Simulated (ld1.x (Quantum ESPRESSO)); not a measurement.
## PBE PAW dataset for Ni, scalar-relativistic all-electron reference.

The input file (ld1.x (Quantum ESPRESSO) 7.5):

```
&input
   title='Ni', zed=28., rel=1, dft='PBE', iswitch=3,
   config='[Ar] 3d8 4s2 4p0',
   nld=3, rlderiv=1.85, eminld=-7.0, emaxld=5.0, deld=0.02
 /
 &inputp
   pseudotype=3, lpaw=.true., tm=.true., lloc=-1, rcloc=1.20,
   nlcc=.true., new_core_ps=.true.,
   which_augfun='BESSEL', rmatch_augfun=1.20,
   file_pseudopw='Ni.UPF', file_wfcaegen='ae.wfc', file_wfcncgen='nc.wfc', file_beta='beta', file_chi='chi', file_wfcusgen='us.wfc'
 /
6
4S  1  0   2.00   0.00  1.25  1.70  0.0
4S  1  0   0.00   3.25  1.25  1.70  0.0
3P  2  1   6.00   0.00  1.15  1.30  0.0
4P  3  1   0.00   0.00  1.15  1.30  0.0
3D  3  2   8.00   0.00  1.40  1.60  0.0
3D  3  2   0.00   3.15  1.40  1.60  0.0
 &test
   configts(1)='3p6 3d8 4s2 4p0'
 /
```

Command:

```bash
ld1.x < Ni.in > Ni.out
```

The program printed (shortened: banner, matrices, multipoles, cross overlaps and the repeated all-electron block are left out):

```
[... start of the log left out ...]

       Warning: n=3, l=2 expected 0 nodes, found 1
       Setting wfc to zero for this iteration
       (This warning will only be printed once per wavefunction)

       Zero norm: self consistency problem; state:  3 (l=  0, j=0.0)
       Zero norm: self consistency problem; state:  3 (l=  0, j=0.0)
       Zero norm: self consistency problem; state:  3 (l=  0, j=0.0)
       Zero norm: self consistency problem; state:  3 (l=  0, j=0.0)
       Zero norm: self consistency problem; state:  3 (l=  0, j=0.0)
       Zero norm: self consistency problem; state:  3 (l=  0, j=0.0)
       Zero norm: self consistency problem; state:  3 (l=  0, j=0.0)
       Zero norm: self consistency problem; state:  3 (l=  0, j=0.0)
       Zero norm: self consistency problem; state:  3 (l=  0, j=0.0)
       Zero norm: self consistency problem; state:  3 (l=  0, j=0.0)
       Zero norm: self consistency problem; state:  3 (l=  0, j=0.0)
       Zero norm: self consistency problem; state:  3 (l=  0, j=0.0)
       Zero norm: self consistency problem; state:  3 (l=  0, j=0.0)
       Zero norm: self consistency problem; state:  3 (l=  0, j=0.0)
       Zero norm: self consistency problem; state:  3 (l=  0, j=0.0)
       Zero norm: self consistency problem; state:  3 (l=  0, j=0.0)
       Zero norm: self consistency problem; state:  3 (l=  0, j=0.0)
       Zero norm: self consistency problem; state:  3 (l=  0, j=0.0)
       Zero norm: self consistency problem; state:  3 (l=  0, j=0.0)
       Zero norm: self consistency problem; state:  3 (l=  0, j=0.0)
       Zero norm: self consistency problem; state:  3 (l=  0, j=0.0)
       Zero norm: self consistency problem; state:  3 (l=  0, j=0.0)
       Zero norm: self consistency problem; state:  3 (l=  0, j=0.0)
       Zero norm: self consistency problem; state:  3 (l=  0, j=0.0)

 %%%%%%%%%%%%%%%%%%%%%%%%%%%%%%%%%%%%%%%%%%%%%%%%%%%%%%%%%%%%%%%%%%%%%%%%%%%%%%
     Error in routine run_pseudo (1):
     Errors in PS-KS equation
 %%%%%%%%%%%%%%%%%%%%%%%%%%%%%%%%%%%%%%%%%%%%%%%%%%%%%%%%%%%%%%%%%%%%%%%%%%%%%%

     stopping ...
```

The run stopped because the pseudo-atom solver did not find the valence states with the expected number of nodes, which is the usual sign of a ghost state.

The run took about 0.75 s on one core of a shared server CPU.
